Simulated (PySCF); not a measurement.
PySCF input (BP86/def2-TZVPD):

```python
from pyscf import gto, scf, dft

mol = gto.M(
    atom='''
    F    -1.05857075   -0.21560565    0.02076994
    C     0.00212202    0.41286249   -0.01271567
    F     1.05629413   -0.22733482   -0.00712790
    H     0.00775742    1.50928936   -0.04648432
    ''',
    basis='def2-tzvpd',
    charge=1,
    spin=0,
    verbose=4,
)

mf = dft.RKS(mol, xc='bp86').density_fit(auxbasis='def2-universal-jkfit')
mf.grids.level = 3
mf.conv_tol = 1e-9
mf.max_cycle = 100
mf.max_memory = 1500
mf.kernel()
if not mf.converged:
    mf = mf.newton()
    mf.kernel(mf.make_rdm1())
mf.analyze()
```

End of the output:

```
Extra cycle  E= -238.103569824487  delta_E= 2.41e-10  |g|= 4.27e-05  |ddm|= 2.41e-05
converged SCF energy = -238.103569824487
**** SCF Summaries ****
Total Energy =                        -238.103569824487124
Nuclear Repulsion Energy =              74.192498396661833
One-electron Energy =                 -468.133616516255472
Two-electron Energy =                  155.837548295106501
Two-electron Coulomb Energy =          182.195069418114855
DFT Exchange-Correlation Energy =      -26.357521123008368
HOMO-LUMO gap [eV] =                     7.005857171033817
**** MO energy ****
MO #1   energy= -24.697368060667   occ= 2
MO #2   energy= -24.697351492716   occ= 2
MO #3   energy= -10.4711460472442  occ= 2
MO #4   energy= -1.5934031694519   occ= 2
MO #5   energy= -1.52861994594022  occ= 2
MO #6   energy= -0.980618623112608 occ= 2
MO #7   energy= -0.892355694740966 occ= 2
MO #8   energy= -0.888192800121101 occ= 2
MO #9   energy= -0.846740426926374 occ= 2
MO #10  energy= -0.756177403147767 occ= 2
MO #11  energy= -0.730220181175469 occ= 2
MO #12  energy= -0.714500850671712 occ= 2
MO #13  energy= -0.457040346238582 occ= 0
MO #14  energy= -0.23050340565419  occ= 0
MO #15  energy= -0.194806843280472 occ= 0
MO #16  energy= -0.178506401592418 occ= 0
MO #17  energy= -0.11914295843935  occ= 0
MO #18  energy= -0.100739950196173 occ= 0
MO #19  energy= -0.0751113653694097 occ= 0
MO #20  energy= -0.0587612623802569 occ= 0
MO #21  energy= -0.0479807613523336 occ= 0
MO #22  energy= -0.0476068784413647 occ= 0
MO #23  energy= -0.045601022495395 occ= 0
MO #24  energy= -0.0454238896380307 occ= 0
MO #25  energy= 0.0129925708205647 occ= 0
MO #26  energy= 0.0474836004901107 occ= 0
MO #27  energy= 0.0724538628301356 occ= 0
MO #28  energy= 0.0907139972106075 occ= 0
MO #29  energy= 0.0912276690846769 occ= 0
MO #30  energy= 0.0978676693537186 occ= 0
MO #31  energy= 0.0986044115718735 occ= 0
MO #32  energy= 0.13137270663892   occ= 0
MO #33  energy= 0.132284037984568  occ= 0
MO #34  energy= 0.178761002759109  occ= 0
MO #35  energy= 0.187765667353104  occ= 0
MO #36  energy= 0.194376540785903  occ= 0
MO #37  energy= 0.198788123004216  occ= 0
MO #38  energy= 0.298170078604556  occ= 0
MO #39  energy= 0.329411731660384  occ= 0
MO #40  energy= 0.329459383562139  occ= 0
MO #41  energy= 0.365487651429039  occ= 0
MO #42  energy= 0.379365427298534  occ= 0
MO #43  energy= 0.427838143581834  occ= 0
MO #44  energy= 0.428600485169234  occ= 0
MO #45  energy= 0.465981654268554  occ= 0
MO #46  energy= 0.470713459074687  occ= 0
MO #47  energy= 0.489952892879815  occ= 0
MO #48  energy= 0.494622928010098  occ= 0
MO #49  energy= 0.53715215011806   occ= 0
MO #50  energy= 0.54130383801454   occ= 0
MO #51  energy= 0.662916167583005  occ= 0
MO #52  energy= 0.682171492584789  occ= 0
MO #53  energy= 0.700488881815287  occ= 0
MO #54  energy= 0.709201077836606  occ= 0
MO #55  energy= 0.765660778544984  occ= 0
MO #56  energy= 0.812308208800918  occ= 0
MO #57  energy= 0.849072557741283  occ= 0
MO #58  energy= 0.864331819440447  occ= 0
MO #59  energy= 0.883277380934106  occ= 0
MO #60  energy= 0.991858673662247  occ= 0
MO #61  energy= 1.01565260567103   occ= 0
MO #62  energy= 1.25116431108214   occ= 0
MO #63  energy= 1.30056756929456   occ= 0
MO #64  energy= 1.46069900697884   occ= 0
MO #65  energy= 1.57136096687505   occ= 0
MO #66  energy= 1.65505737956909   occ= 0
MO #67  energy= 1.716060031218     occ= 0
MO #68  energy= 1.71680073023833   occ= 0
MO #69  energy= 1.79238673646832   occ= 0
MO #70  energy= 1.88059767208113   occ= 0
MO #71  energy= 1.90947040891755   occ= 0
MO #72  energy= 1.99243388132863   occ= 0
MO #73  energy= 2.00499681139444   occ= 0
MO #74  energy= 2.03728344678797   occ= 0
MO #75  energy= 2.21135441764552   occ= 0
MO #76  energy= 2.29551260535823   occ= 0
MO #77  energy= 2.31258520784577   occ= 0
MO #78  energy= 2.32322879831472   occ= 0
MO #79  energy= 2.52591961394866   occ= 0
MO #80  energy= 2.60170197134928   occ= 0
MO #81  energy= 2.67184651180486   occ= 0
MO #82  energy= 2.7393194622016    occ= 0
MO #83  energy= 2.7427734528939    occ= 0
MO #84  energy= 2.80659316716758   occ= 0
MO #85  energy= 2.84298581015418   occ= 0
MO #86  energy= 2.86065418126196   occ= 0
MO #87  energy= 2.91502311873528   occ= 0
MO #88  energy= 2.95579757674865   occ= 0
MO #89  energy= 3.05925980644601   occ= 0
MO #90  energy= 3.2777512213731    occ= 0
MO #91  energy= 3.36797412387682   occ= 0
MO #92  energy= 3.44262196221917   occ= 0
MO #93  energy= 3.44756045655962   occ= 0
MO #94  energy= 3.62882695861062   occ= 0
MO #95  energy= 3.6387828084788    occ= 0
MO #96  energy= 3.86889841247011   occ= 0
MO #97  energy= 3.97450980286182   occ= 0
MO #98  energy= 4.67546403717119   occ= 0
MO #99  energy= 4.96410478859187   occ= 0
MO #100 energy= 6.33197341491697   occ= 0
MO #101 energy= 6.34125432790148   occ= 0
MO #102 energy= 6.34789969130874   occ= 0
MO #103 energy= 6.36016736103219   occ= 0
MO #104 energy= 6.38591352383932   occ= 0
MO #105 energy= 6.50018894601093   occ= 0
MO #106 energy= 6.60894271109746   occ= 0
MO #107 energy= 6.61508786411385   occ= 0
MO #108 energy= 6.7172197137737    occ= 0
MO #109 energy= 6.89154799248732   occ= 0
MO #110 energy= 6.98092009055663   occ= 0
MO #111 energy= 6.98189348527229   occ= 0
MO #112 energy= 7.19364584783709   occ= 0
MO #113 energy= 7.42242370712852   occ= 0
MO #114 energy= 7.91749398682513   occ= 0
MO #115 energy= 7.98081082649122   occ= 0
MO #116 energy= 8.00032041591937   occ= 0
MO #117 energy= 8.02115824730779   occ= 0
MO #118 energy= 8.30341762540962   occ= 0
MO #119 energy= 8.32235804809618   occ= 0
MO #120 energy= 8.41471348696964   occ= 0
MO #121 energy= 8.54299356147877   occ= 0
MO #122 energy= 8.70918914646614   occ= 0
MO #123 energy= 8.73117942621275   occ= 0
MO #124 energy= 22.4195791601024   occ= 0
MO #125 energy= 56.3411501935396   occ= 0
MO #126 energy= 56.4361376514851   occ= 0
 ** Mulliken pop on meta-lowdin orthogonal AOs  **
 ** Mulliken pop  **
pop of  0 F 1s            1.99995
pop of  0 F 2s            1.78954
pop of  0 F 3s            0.00420
pop of  0 F 4s            0.00058
pop of  0 F 5s            0.00055
pop of  0 F 6s            0.00062
pop of  0 F 2px           1.63435
pop of  0 F 2py           1.81201
pop of  0 F 2pz           1.69842
pop of  0 F 3px           0.00411
pop of  0 F 3py           0.00636
pop of  0 F 3pz           0.00517
pop of  0 F 4px           0.00042
pop of  0 F 4py           0.00055
pop of  0 F 4pz           0.00061
pop of  0 F 5px           0.00056
pop of  0 F 5py           0.00058
pop of  0 F 5pz           0.00013
pop of  0 F 3dxy          0.00594
pop of  0 F 3dyz          0.00091
pop of  0 F 3dz^2         0.00230
pop of  0 F 3dxz          0.00252
pop of  0 F 3dx2-y2       0.00403
pop of  0 F 4dxy          0.00170
pop of  0 F 4dyz          0.00017
pop of  0 F 4dz^2         0.00076
pop of  0 F 4dxz          0.00026
pop of  0 F 4dx2-y2       0.00114
pop of  0 F 5dxy          0.00043
pop of  0 F 5dyz          0.00009
pop of  0 F 5dz^2         0.00017
pop of  0 F 5dxz          0.00012
pop of  0 F 5dx2-y2       0.00049
pop of  0 F 4f-3          0.00032
pop of  0 F 4f-2          0.00008
pop of  0 F 4f-1          0.00004
pop of  0 F 4f+0          0.00005
pop of  0 F 4f+1          0.00011
pop of  0 F 4f+2          0.00003
pop of  0 F 4f+3          0.00012
pop of  1 C 1s            1.99987
pop of  1 C 2s            0.95371
pop of  1 C 3s            0.01165
pop of  1 C 4s            0.00271
pop of  1 C 5s            0.00049
pop of  1 C 6s            0.00004
pop of  1 C 2px           0.66395
pop of  1 C 2py           0.99839
pop of  1 C 2pz           0.56103
pop of  1 C 3px           0.01525
pop of  1 C 3py           0.01445
pop of  1 C 3pz           0.00988
pop of  1 C 4px           0.00422
pop of  1 C 4py           0.00222
pop of  1 C 4pz           0.00050
pop of  1 C 3dxy          0.00380
pop of  1 C 3dyz          0.00134
pop of  1 C 3dz^2         0.00156
pop of  1 C 3dxz          0.00420
pop of  1 C 3dx2-y2       0.00536
pop of  1 C 4dxy          0.00049
pop of  1 C 4dyz          0.00047
pop of  1 C 4dz^2         0.00006
pop of  1 C 4dxz          0.00108
pop of  1 C 4dx2-y2       0.00217
pop of  1 C 5dxy          0.00080
pop of  1 C 5dyz          0.00055
pop of  1 C 5dz^2         0.00035
pop of  1 C 5dxz          0.00103
pop of  1 C 5dx2-y2       0.00110
pop of  1 C 4f-3          0.00159
pop of  1 C 4f-2          0.00017
pop of  1 C 4f-1          0.00100
pop of  1 C 4f+0          0.00059
pop of  1 C 4f+1          0.00052
pop of  1 C 4f+2          0.00008
pop of  1 C 4f+3          0.00055
pop of  2 F 1s            1.99995
pop of  2 F 2s            1.78954
pop of  2 F 3s            0.00420
pop of  2 F 4s            0.00058
pop of  2 F 5s            0.00055
pop of  2 F 6s            0.00062
pop of  2 F 2px           1.63775
pop of  2 F 2py           1.80833
pop of  2 F 2pz           1.69867
pop of  2 F 3px           0.00415
pop of  2 F 3py           0.00632
pop of  2 F 3pz           0.00517
pop of  2 F 4px           0.00042
pop of  2 F 4py           0.00055
pop of  2 F 4pz           0.00061
pop of  2 F 5px           0.00055
pop of  2 F 5py           0.00058
pop of  2 F 5pz           0.00013
pop of  2 F 3dxy          0.00603
pop of  2 F 3dyz          0.00094
pop of  2 F 3dz^2         0.00230
pop of  2 F 3dxz          0.00248
pop of  2 F 3dx2-y2       0.00396
pop of  2 F 4dxy          0.00172
pop of  2 F 4dyz          0.00018
pop of  2 F 4dz^2         0.00076
pop of  2 F 4dxz          0.00025
pop of  2 F 4dx2-y2       0.00112
pop of  2 F 5dxy          0.00043
pop of  2 F 5dyz          0.00009
pop of  2 F 5dz^2         0.00017
pop of  2 F 5dxz          0.00011
pop of  2 F 5dx2-y2       0.00049
pop of  2 F 4f-3          0.00032
pop of  2 F 4f-2          0.00008
pop of  2 F 4f-1          0.00004
pop of  2 F 4f+0          0.00005
pop of  2 F 4f+1          0.00011
pop of  2 F 4f+2          0.00002
pop of  2 F 4f+3          0.00012
pop of  3 H 1s            0.74470
pop of  3 H 2s            0.01165
pop of  3 H 3s            0.00601
pop of  3 H 2px           0.00167
pop of  3 H 2py           0.00227
pop of  3 H 2pz           0.00076
pop of  3 H 3px           0.00193
pop of  3 H 3py           0.00120
pop of  3 H 3pz           0.00164
 ** Mulliken atomic charges  **
charge of    0F =      0.01951
charge of    1C =      0.73277
charge of    2F =      0.01954
charge of    3H =      0.22818

WARN: System has nonzero charge 1; the dipole moment is origin-dependent.
Location of origin: [0. 0. 0.]

Dipole moment(X, Y, Z, Debye):  0.01236,  2.38206, -0.07337
```
